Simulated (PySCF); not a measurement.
Isomers of CH7NSi2. Isolated molecules, 0 K electronic values unless said otherwise. One relaxed conformer stands for each flexible species; it need not be the lowest. Strings in code marks are SMILES.

Quantity: vertical ionisation energy (energy after one electron is removed minus that of the parent at the parent's geometry), in eV.

A: `C=[Si](N)[SiH3]`
B: `C/[SiH]=[SiH]\N`
C: `C/[SiH]=[SiH]/N`

Question: Order them by vertical ionisation energy (energy after one electron is removed minus that of the parent at the parent's geometry) (lowest first) at the level B3LYP/6-31G* // PBE-D3(BJ)/def2-TZVP (PySCF).

Answer: C (7.05 eV), B (7.07 eV), A (7.31 eV)
